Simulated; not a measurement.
`BCB(C)C` + `[OH][Al]([F])[SH]` → `BC[O][Al]([F])[SH]` + `CBC`  (substitution at a C–B bond)

Isolated molecules relaxed with PBE0-D4/def2-TZVP; ΔE leaves out vibrations. CBS: MP2 limit from def2 TZ/QZ plus the TZ coupled-cluster correction, frozen cores. Functionals use def2-TZVPP. B3LYP here is the variant with VWN-RPA as its local correlation; programs differ in this. Each species was taken in one conformer, which may not be the lowest.

**Question.** Is it downhill or uphill in electronic energy at CCSD(T)/CBS, and by how much? (An estimate is asked.)

**Answer.** The program gave: Uphill: ΔE = +129.4 kJ/mol.

**Question.** What do these levels give: PBE-D4, r2SCAN-D4, B2PLYP, r2SCAN, B3LYP, SCS-MP2/def2-QZVPP? (Estimate.)

**Answer.** The calculation gave: PBE-D4 124.0, r2SCAN-D4 126.5, B2PLYP 119.7, r2SCAN 125.8, B3LYP 112.0, SCS-MP2/def2-QZVPP 127.0 kJ/mol.

Largest T1 diagnostic among the species: 0.012.

The D4 term adds +3.9 kJ/mol with B3LYP and +2.2 kJ/mol with PBE0; it sums over pairs of atoms, weighted by their polarisabilities, and B3LYP, whose exchange is more repulsive, gets the larger term. In def2-TZVPP, CCSD(T) changes the Hartree–Fock value by +24.4 kJ/mol (the triples alone add +2.9 kJ/mol) and MP2 changes it by +33.7 kJ/mol.

Wall times of runs on species here (6 to 15 atoms): PBE-D4/def2-TZVPP single point (4 runs), 2.5 to 3 s each; r2SCAN-D4/def2-TZVPP single point (4 runs), 4.1 to 6 s each; PBE0-D4/def2-TZVP relaxation (4 runs), 27 s to 1.7 min each; CCSD(T)/def2-TZVPP single point (4 runs), 31 s to 15 min each. They ran on 2 to 4 threads of Arm Neoverse V1 (where recorded). Some hosts were shared, and the program was a development build.
